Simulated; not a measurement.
A set of 12 reactions (ligand exchange), with CCSD(T)/CBS values in kJ/mol:

| reaction | ΔE |
| --- | --- |
| `F[B]([AlH2])[SiH3]` + `OC[SiH](F)F` → `F[SiH](F)C[O][AlH2]` + `FB[SiH3]` | -183.2 |
| `[F][Sn]([F])([F])[Cl]` + CH₃OH → `C[O][Sn]([F])([F])[F]` + HCl | 56.2 |
| `FBOCF` + `C=N` → `C=NBF` + `OCF` | 52.8 |
| `CC(C)[O][Al]([Cl])[CH](C)C` + H–F → `CC(C)[O][Al]([F])[Cl]` + `CCC` | -195.1 |
| `O[SiH2]C(F)F` + `N=C=O` → `O=C=N[SiH2]O` + `FCF` | -133.3 |
| `[OH][In]([OH])[F]` + `O[SiH3]` → `[OH][In]([OH])[O][SiH3]` + H–F | 5.2 |
| `CCOBO` + H–F → `CCOBF` + H₂O | -13.9 |
| `F[SiH2]I` + NH₃ → `N[SiH2]I` + H–F | 70.9 |
| `N[Si](N)(N)F` + HCl → `N[Si](N)(N)Cl` + H–F | 47.5 |
| `F[SiH2][O][GeH3]` + `OC(F)(F)F` → `FC(F)(F)[O][GeH3]` + `O[SiH2]F` | 4.2 |
| `C[SiH](O)[SbH2]` + HCl → `C[SiH](Cl)[SbH2]` + H₂O | -17.4 |
| `B[O][Al]([Cl])[Cl]` + `C=C(O)[SiH3]` → `BOC(=C)[SiH3]` + `[OH][Al]([Cl])[Cl]` | -6.9 |

Calculated with an electronic-structure code (gas phase, PBE0-D4/def2-TZVP geometries, no zero-point term in ΔE). CCSD(T)/CBS is the MP2 limit (def2-TZVPP, def2-QZVPP) plus CCSD(T) − MP2 in def2-TZVPP, frozen cores. This one scheme is used for every species. Functionals use def2-TZVPP. B3LYP here is the variant with VWN-RPA as its local correlation; programs differ in this. def2 core potentials past Kr. For Ge, I, In, Sb, Sn outer-core shells are correlated without core-valence functions, which leaves a few kJ/mol of doubt a bond. Scalar relativity is left out up to krypton. One conformer a species, not always the lowest.

(1) Give the mean, mean absolute and largest difference (level minus CCSD(T)/CBS, kJ/mol) for: PBE-D4, r2SCAN-D4, PBE, r2SCAN, B3LYP, HF/def2-TZVPP, SCS-MP2/def2-TZVPP, CCSD/def2-TZVPP, HF/def2-QZVPP, MP2/def2-QZVPP, SCS-MP2/def2-QZVPP, HF/CBS(def2), MP2/CBS(def2), CCSD/CBS(def2). (Estimate.)

The largest T1 diagnostic in the set is 0.018, for `N=C=O` (customary mark 0.02).

CCSD(T)/CBS is a level of theory with its own doubt, and the functionals carry their triple-zeta basis error, so these figures describe this set and don't rank the functionals.

Answers

(1) Computed: 
```csv
level,mean,mean absolute,largest
PBE-D4,2.6,8.6,21.0
r2SCAN-D4,1.3,5.0,14.2
PBE,3.3,7.7,21.6
r2SCAN,1.4,5.8,15.6
B3LYP,2.1,8.1,20.5
HF/def2-TZVPP,1.6,15.1,-33.7
SCS-MP2/def2-TZVPP,-1.1,4.3,-12.7
CCSD/def2-TZVPP,1.0,3.7,7.8
HF/def2-QZVPP,1.7,16.1,-35.9
MP2/def2-QZVPP,-2.8,3.1,-12.8
SCS-MP2/def2-QZVPP,-1.5,3.6,-12.4
HF/CBS(def2),1.7,16.2,-36.2
MP2/CBS(def2),-3.1,3.7,-11.7
CCSD/CBS(def2),0.2,2.2,-5.4
```

Wall-clock times of runs on species here (2 to 23 atoms): PBE-D4/def2-TZVPP single point (41 runs), 0.2 to 4.3 s each on 2 to 6 threads, plus one NVIDIA H100 GPU for 2 of the runs; r2SCAN-D4/def2-TZVPP single point (41 runs), 0.45 to 9.5 s each on 2 to 6 threads, plus one NVIDIA H100 GPU for 2 of the runs; PBE0-D4/def2-TZVP relaxation (41 runs), 0.65 s to 1.7 min each on 2 to 6 threads, plus one NVIDIA H100 GPU for 2 of the runs; PBE0-D4/def2-TZVP vibrational analysis (33 runs), 0.8 s to 3.6 min each on 2 to 4 threads. They ran on various AMD EPYC, Arm Neoverse and Intel Xeon processors (where recorded). Some hosts and some GPUs were shared, so the times are rough. The program was a development build.
